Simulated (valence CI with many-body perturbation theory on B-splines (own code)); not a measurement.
The numbers below are computed, except where a source is named.
Sg³²⁺: what each term of the Hamiltonian does

Level of theory: relativistic CI+MBPT: six valence electrons over a frozen Dirac-Fock core [Xe] 4f14, a basis of 7 s, 7 p, 8 d, 6 f, 4 g, 1 h functions for each j, with the one-electron correlation potential Σ1, the two-electron term Σ2, the three-electron term Σ3, Breit, model QED; selected CI, second order for the rest, scaled by the run's own slope (own B-spline code, finite nucleus).

No measured spectrum was set against this ion. As an estimate, large intervals hold to a few tenths of a per cent, small ones and those within an open d or f shell to about a per cent. Not all symmetries were solved, so the list stops early. Among the levels kept, up to 460 cm⁻¹ of a level comes from second order outside the variational space, and about a tenth of that is noise between levels of different J, which matters for small intervals. Only levels of the ground parity were solved; by the run's estimate the other parity begins above the list, which can be wrong where configurations are misplaced.

Each rung adds one term. CI alone is the Dirac-Coulomb CI over the frozen core; QED comes last and gives the full result, which names the levels. Energies are above (5d3/2^4 5d5/2^2) J=4 on the same rung, in cm⁻¹.

Levels are named by their leading jj configuration (3d3/2^4 stands for four electrons in 3d with j = 3/2), which in mixed levels can hold well under half, so a name can repeat and another be missing.

```json
{"Level": "(5d3/2^4 5d5/2^2) J=2", "CI alone": "16916", "Σ1": "+6.9", "Σ2": "+513", "Σ3": "-777", "Breit": "+147", "QED": "+1.4", "Full": "16808"}
{"Level": "(5d3/2^4 5d5/2^2) J=0", "CI alone": "59012", "Σ1": "+60", "Σ2": "+2138", "Σ3": "-1747", "Breit": "+413", "QED": "+12", "Full": "59888"}
{"Level": "(5d3/2^3 5d5/2^3) J=3", "CI alone": "197510", "Σ1": "+1904", "Σ2": "+2532", "Σ3": "+23", "Breit": "-2783", "QED": "+483", "Full": "199668"}
{"Level": "(5d3/2^3 5d5/2^3) J=4", "CI alone": "201710", "Σ1": "+1881", "Σ2": "+1787", "Σ3": "-5.7", "Breit": "-2898", "QED": "+476", "Full": "202950"}
{"Level": "(5d3/2^3 5d5/2^3) J=1", "CI alone": "208046", "Σ1": "+1902", "Σ2": "+3356", "Σ3": "-620", "Breit": "-2570", "QED": "+484", "Full": "210599"}
{"Level": "(5d3/2^3 5d5/2^3) J=5", "CI alone": "223931", "Σ1": "+1905", "Σ2": "+248", "Σ3": "-548", "Breit": "-3055", "QED": "+476", "Full": "222958"}
```

The middle columns are the shifts that each term adds.

Question: How does the ionisation energy move along the ladder, and which term matters most?

Answer: CI alone 1032.7, + Σ1 1035.0, + Σ2 1037.8, + Σ3 1037.8, + Breit 1037.4, + QED 1037.4 eV. The largest step is Σ2, 2.8 eV. NIST lists 1036 ± 4 eV (theoretical).

The run behind this needed 37 min of wall time on one thread of Intel Xeon at 2.3 GHz. The host was shared, so the time is rough.
